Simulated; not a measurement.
`C[Se][Ga]([F])[F]` + H₂ → `C[Se][GaH][F]` + H–F at 400 K and 1 bar (hydrogenolysis of a Ga–F bond).

Calculated with an electronic-structure code (gas phase, PBE0-D4/def2-TZVP geometries, no zero-point term in ΔE). CCSD(T)/CBS is the MP2 limit (def2-TZVPP, def2-QZVPP) plus CCSD(T) − MP2 in def2-TZVPP, frozen cores. This one scheme is used for every species. For Ga, Se outer-core shells are correlated without core-valence functions, which leaves a few kJ/mol of doubt a bond. Scalar relativity is left out up to krypton. One conformer a species, not always the lowest.

| species | CCSD(T)/CBS energy (Eh) | H − E (kJ/mol) | S (J/(mol·K)) |
| --- | --- | --- | --- |
| `C[Se][Ga]([F])[F]` | -4564.21286 | 146.0 | 431.0 |
| H₂ | -1.17544 | 38.0 | 139.0 |
| `C[Se][GaH][F]` | -4464.97288 | 154.9 | 388.7 |
| H–F | -100.39570 | 36.5 | 182.2 |

H − E and S are ideal-gas, rigid-rotor, harmonic terms from PBE0-D4/def2-TZVP, for one conformer and one mirror image of each species. For small species the MP2-based limit differs from directly extrapolated CCSD(T) by up to some mEh (0.8 for H₂); such offsets cancel only in part. 1 Eh = 2625.50 kJ/mol, R = 8.31446 J/(mol·K).

Problem. By hand: ΔE, ΔH, ΔS and ΔG.

Solution. ΔE = (-4464.97288) + (-100.39570) − (-4564.21286) − (-1.17544) = 0.01972 Eh = 51.8 kJ/mol. Δ(H − E) = 154.9 + 36.5 − 146.0 − 38.0 = 7.4, so ΔH = 59.2 kJ/mol. ΔS = 388.7 + 182.2 − 431.0 − 139.0 = 0.9 J/(mol·K). ΔG = 59.2 − 400 × (0.9)/1000 = 58.8 kJ/mol.

Problem. By hand: the equilibrium constant, and the temperature at which ΔG would vanish if ΔH and ΔS stayed fixed.

Solution. log₁₀ K = −ΔG/(RT ln 10) = -7.7. ΔG = 0 at ΔH/ΔS = 65778 K, far beyond where these terms or the molecules hold.

The number of gas molecules stays the same, so ΔS is small and ΔH decides. A doubt of 5 kJ/mol in ΔE shifts log₁₀ K by 0.7 here. Other conformers and mirror images would add mixing entropy, several J/(mol·K) or more a flexible species. Modes under 60 cm⁻¹, often nearly free rotors, make the harmonic entropy too high. These are equilibria of isolated gas molecules and say nothing of rates. Largest T1 diagnostic: 0.013 (customary marks: 0.02 for closed shells, 0.045 for open ones).

Wall times of runs on species here (2 to 8 atoms): CCSD(T)/def2-QZVPP single point (2 runs), 0.15 to 0.75 s each on 2 threads; PBE0-D4/def2-TZVPP single point (4 runs), 0.05 to 4.6 s each on 2 to 4 threads; PBE0-D4/def2-TZVP relaxation (4 runs), 0.15 s to 2 min each on 2 to 4 threads; MP2/def2-QZVPP single point (2 runs), 21 to 27 s each on 4 threads; PBE0-D4/def2-TZVP vibrational analysis (4 runs), 0.15 s to 3 min each on 2 to 4 threads; CCSD(T)/def2-TZVPP single point (4 runs), 0.1 s to 5 min each on 2 to 4 threads. The processor was Arm Neoverse V1 (where recorded). Some hosts were shared with other jobs. The program was a development build.
